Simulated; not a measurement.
A set of 12 reactions (ligand exchange), with CCSD(T)/CBS values in kJ/mol:

```csv
reaction,ΔE
`O[SiH2][SiH2][SnH3]` + H–F → `O[SiH2][SiH2]F` + `[SnH4]`,-73.8
`C[O][Mg][NH2]` + HCl → `[NH2][Mg][Cl]` + CH₃OH,-83.5
`N=[C](O)[GaH2]` + `PP` → `P[PH][GaH2]` + `N=CO`,-65.7
`[CH3][SnH2][SiH2]N` + `CCO` → `CC[O][SnH2][CH3]` + `N[SiH3]`,-7.2
`O[Si](O)(F)C[SiH2]Cl` + `O[SiH](O)S` → `O[SiH](O)S[SiH2]Cl` + `C[Si](O)(O)F`,-54.6
`[F][SnH2][O]C(F)(F)F` + CH₃NH₂ → `C[NH][SnH2][F]` + `OC(F)(F)F`,34.7
`N[CH2][GeH2][SiH3]` + `C[SiH2]O` → `C[SiH2]O[SiH3]` + `N[CH2][GeH3]`,-86.6
`[SiH3]/C=C/Br` + `[OH][GaH2]` → `[SiH3][O][GaH2]` + `C=CBr`,-94.4
`[GeH3][Se][GeH3]` + `[NH2][GeH3]` → `[GeH3][NH][GeH3]` + `[GeH3][SeH]`,55.8
`C[BH][AlH2]` + `NCS` → `NC[S][AlH2]` + `BC`,-152.3
`NC[SiH2][AlH2]` + `[OH][GaH2]` → `[AlH2][O][GaH2]` + `NC[SiH3]`,-155.4
`[BH2][GaH][GeH2][CH3]` + CH₃NH₂ → `C[NH][GeH2][CH3]` + `[BH2][GaH2]`,39.6
```

Gas-phase electronic energies from the program, PBE0-D4/def2-TZVP geometries. CCSD(T)/CBS is the MP2 limit (def2-TZVPP, def2-QZVPP) plus CCSD(T) − MP2 in def2-TZVPP, frozen cores. This one scheme is used for every species. DFT in def2-TZVPP. B3LYP here is the variant with VWN-RPA as its local correlation; programs differ in this. Elements past krypton have def2 core potentials. For Br, Ga, Ge, Mg, Se, Sn outer-core shells are correlated without core-valence functions, which leaves a few kJ/mol of doubt a bond. Scalar relativity is left out up to krypton. Each species was taken in one conformer, which may not be the lowest.

Q: Give the mean, mean absolute and largest difference (level minus CCSD(T)/CBS, kJ/mol) for: PBE0-D4, B3LYP-D4, ωB97X-V, ωB97M-V, B2PLYP, PBE, PBE0, B3LYP, MP2/def2-TZVPP, CCSD/def2-TZVPP, CCSD(T)/def2-TZVPP, MP2/def2-QZVPP, SCS-MP2/def2-QZVPP, MP2/CBS(def2). (Best estimate.)

A: The calculation gave: 
```csv
level,mean,mean absolute,largest
PBE0-D4,5.4,8.6,17.6
B3LYP-D4,0.1,3.0,-11.2
ωB97X-V,-1.1,4.0,-15.5
ωB97M-V,-1.1,3.5,-13.2
B2PLYP,-2.9,4.4,-19.2
PBE,8.4,10.1,23.9
PBE0,4.9,7.9,17.2
B3LYP,-0.7,5.3,-23.6
MP2/def2-TZVPP,-3.8,4.0,-12.5
CCSD/def2-TZVPP,-1.9,4.7,-13.7
CCSD(T)/def2-TZVPP,-0.8,2.7,-7.7
MP2/def2-QZVPP,-3.6,4.0,-11.7
SCS-MP2/def2-QZVPP,-5.5,6.6,-14.4
MP2/CBS(def2),-3.0,4.3,-11.7
```

The largest T1 diagnostic in the set is 0.015, for `[OH][GaH2]` (customary mark 0.02).

CCSD(T)/CBS is a level of theory with its own doubt, and the functionals carry their triple-zeta basis error, so these figures describe this set and don't rank the functionals.

Wall-clock times of runs on species here (2 to 15 atoms): PBE0-D4/def2-TZVPP single point (46 runs), 0.15 to 16 s each on 2 to 4 threads, plus one NVIDIA H100 GPU for 2 of the runs; wB97X-V/def2-TZVPP single point (46 runs), 0.4 to 27 s each on 2 to 4 threads, plus one NVIDIA H100 GPU for 2 of the runs; PBE0-D4/def2-TZVP relaxation (46 runs), 0.65 s to 2.4 min each on 2 to 4 threads, plus one NVIDIA H100 GPU for 6 of the runs; PBE0-D4/def2-TZVP vibrational analysis (38 runs), 1.2 s to 6.1 min each on 2 to 4 threads, plus one NVIDIA H100 GPU for 3 of the runs. They ran on various AMD EPYC, Arm Neoverse and Intel Xeon processors (where recorded). Some hosts and some GPUs were shared, and the program was a development build.
